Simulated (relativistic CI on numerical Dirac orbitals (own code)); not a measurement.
**Rg88+: sensitivity of the levels to the model**

Base calculation: Dirac-Coulomb-Breit CI, KLI orbitals optimised for each configuration, QED by a radiative potential, unscaled Slater integrals.

Configurations in the expansion (outside the closed core [Ne]): 3s2.3p6.3d5, 3s2.3p5.3d6, 3s2.3p4.3d7, 3s.3p6.3d6, 3p6.3d7, 3s.3p5.3d7, 3s2.3p6.3d4.4s, 3s2.3p6.3d4.4p, 3s2.3p4.3d6.4s, 3s2.3p6.3d4.4d, 3s2.3p5.3d5.4s, 3s2.3p6.3d4.4f, 3s2.3p4.3d6.4p, 3s2.3p6.3d3.4s2, 3s2.3p5.3d5.4p, 3s2.3p6.3d3.4s.4p, 3s.3p5.3d6.4s, 3s2.3p6.3d3.4s.4d, 3s2.3p6.3d4.5s, 3s2.3p6.3d3.4p2, 3s2.3p5.3d4.4s2, 3s.3p6.3d5.4s, 3s2.3p6.3d4.5d, 3s2.3p6.3d4.5g, 3s2.3p6.3d3.4d2, 3p6.3d5.4s2. Levels of other configurations are missing.

Variants: (1) P86 correlation estimate; (2) QED terms removed; (3) configuration mixing switched off. Shifts of the energy above 3s2.3p6.3d5 2D_5/2, in eV, for the lowest level and the first level of each name with at least 55 % of one term (blank where a level changes its place among those of its configuration and J or its character, or is not in the variant):

| Level | Base | Δ(1) | Δ(2) | Δ(3) |
| --- | --- | --- | --- | --- |
| 3s2.3p6.3d5 2D_5/2 | 0.00 | 0.00 | 0.00 | 0.00 |
| 3s2.3p6.3d5 2D_3/2 | 535.58 | 0.00 | -0.92 | +0.60 |
| 3s2.3p6.3d5 4G_9/2 | 942.81 | 0.00 | -1.86 | -2.56 |
| 3s2.3p6.3d5 2I_13/2 | 943.11 | 0.00 | -1.87 | -3.27 |
| 3s2.3p6.3d5 4D_1/2 | 957.03 | 0.00 | -1.86 | -1.59 |
| 3s2.3p6.3d5 4F_5/2 | 975.95 | 0.00 | -1.85 | -1.07 |
| 3s2.3p6.3d5 2P_3/2 | 1028.85 | 0.00 | -1.85 | -0.12 |
| 3s2.3p5.3d6 4H°_13/2 | 1474.28 | +0.42 | +3.91 | -3.96 |
| 3s2.3p5.3d6 4I°_15/2 | 1484.80 | +0.42 | +3.91 | -4.14 |

At this charge energies of transitions that change n are usually good to better than 1 %, and those within a shell (Δn = 0) to a few per cent.

Ionisation energy from the two ground configurations alone: base 13088.2 eV.

LS names give the leading component of a level, which can be under half, so a name can repeat, a term be missing and a line seem to break the LS rules.

Cost: 4 timed runs behind this needed 14 to 16 s of wall time each, on one thread (processor not recorded).
